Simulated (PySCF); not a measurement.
## Bond length, frequency and bond energy of GeAt by level of theory

State: ²Π (doublet), unpaired electrons π ↑. Set-up: PySCF, scalar-relativistic core potentials, basis sets Ge aug-cc-pVDZ-PP with ECP10, At aug-cc-pVDZ-PP with ECP60. De refers to Ge + At in their high-spin ground configurations, without counterpoise correction. The functionals are run spin-unrestricted. A positive dipole means Ge(−)At(+).

| Level | Re (Å) | ωe (cm⁻¹) | De (eV) | μ (D) |
| --- | --- | --- | --- | --- |
| UHF | 2.674 | 203 | 1.55 | -2.06 |
| UHF-MP2 | 2.646 | 212 | 2.60 | n/a |
| UHF-SCS-MP2 | 2.659 | 208 | 2.48 | n/a |
| UHF-CCSD | 2.660 | 207 | 2.42 | n/a |
| UHF-CCSD(T) | 2.662 | 206 | 2.55 | n/a |
| PBE | 2.655 | 206 | 3.09 | -0.99 |
| revPBE | 2.668 | 202 | 2.88 | -1.05 |
| r²SCAN | 2.634 | 213 | 2.95 | -0.97 |
| PBE0 | 2.633 | 213 | 2.89 | -1.20 |
| r²SCAN0 | 2.621 | 217 | 2.80 | -1.18 |
| B2PLYP | 2.656 | 207 | 2.76 | -1.65 |

(1) Which functional lies closest to UHF-CCSD(T) in De, which farthest, and by how much do they differ from it?

(2) What does a quarter of exact exchange do here, going from PBE to PBE0?

(3) What does the step from GGA to meta-GGA do here, going from PBE to r²SCAN?

Correlated steps freeze 8 core orbitals. Correlated levels converge slowly with the basis: in double zeta they bind strong bonds too weakly, by up to about 1 eV, and carry superposition errors of some tenths. These are scalar-relativistic numbers at best; spin–orbit coupling would shift them, the dissociation energy most. B2PLYP dipoles, levels and charges come from its SCF part alone. The state is the lowest determinant that a PBE0 search found; another state may lie lower at other levels.

The whole job (state search and all levels along the bond) took about 13 min on 1 thread of Arm Neoverse N1 (shared host), peak memory 0.88 GiB.

Answers

(1) Closest is B2PLYP (-0.6 pm in Re, +0.5 % in ωe, +0.21 eV in De against UHF-CCSD(T) in the same basis), farthest PBE (-0.7 pm in Re, +0.0 % in ωe, +0.54 eV in De). CCSD(T) converges more slowly with the basis than the functionals do and binds too weakly in this one, so the order can change at the basis-set limit.

(2) PBE0 less PBE: -2.2 pm in Re, +3.4 % in ωe, -0.20 eV in De. Exact exchange removes part of the self-interaction that spreads semilocal densities, and in most molecules shortens and stiffens the bond and lowers De.

(3) r²SCAN less PBE: -2.1 pm in Re, +3.4 % in ωe, -0.14 eV in De.
